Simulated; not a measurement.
All-electron atom: Ds in [Rn] 5f14 6d9 7p1 (a chosen configuration; the ground configuration is not known).

All-electron calculation, scalar-relativistic Kohn-Sham, PBEsol, spin-unpolarised, spherical densities, finite nucleus; Fermi nuclear charge, rms radius 6.05 fm (estimated from 0.836 A^(1/3) + 0.57 fm). Program: a radial shooting solver on a logarithmic mesh with Libxc functionals.

Energy parts (eV):
part                       energy
total                 -1215371.78
kinetic                1583209.14
electron-nucleus      -3216659.58
Hartree                 435748.37
exchange-correlation    -17669.71

Orbitals (lengths in bohr, moments of r in powers of bohr; <r^-3> diverges for s and p1/2; r(max) is where P^2 peaks; r(90%) holds 90 % of the orbital's charge):
orbital  occ.  eigenvalue (eV)  <r^-3>  r(90%)    r(max)
1s          2        -182864.1       -  0.0193  0.005538
2s          2        -36889.05       -  0.0674   0.03556
2p          6        -28087.04  106300  0.0700   0.03265
3s          2        -9831.383       -   0.164    0.1026
3p          6        -7476.435   27760   0.180    0.1106
3d         10        -5987.957    2504   0.171   0.09151
4s          2        -2773.394       -   0.339    0.2275
4p          6        -2010.719    7990   0.381    0.2532
4d         10        -1444.179   677.9   0.402    0.2559
4f         14        -909.8970   158.9   0.396    0.2159
5s          2        -701.9389       -   0.661    0.4545
5p          6        -449.3988    2249   0.767    0.5186
5d         10        -245.1594   166.9   0.885    0.5715
5f         14         -58.0729   27.26    1.14    0.6397
6s          2        -120.5593       -    1.37    0.9107
6p          6         -55.1685   420.4    1.76     1.109
6d          9          -7.9404   15.51    2.92     1.489
7s          0          -9.8300       -    3.79     2.194
7p          1          -1.9359   20.84    6.99     3.459

The highest occupied level is 7p at -1.936 eV. The configuration is held as typed, so some empty levels lie below it. Summed over all electrons, <r^2> = 93.05 bohr^2, which gives a Langevin (diamagnetic) susceptibility term of -73.7 x 10^-6 cm^3/mol. The density falls to 0.001 e/bohr^3 at r = 4.75 bohr.

The run behind this took 0.16 s (wall time) on one thread (processor not recorded).
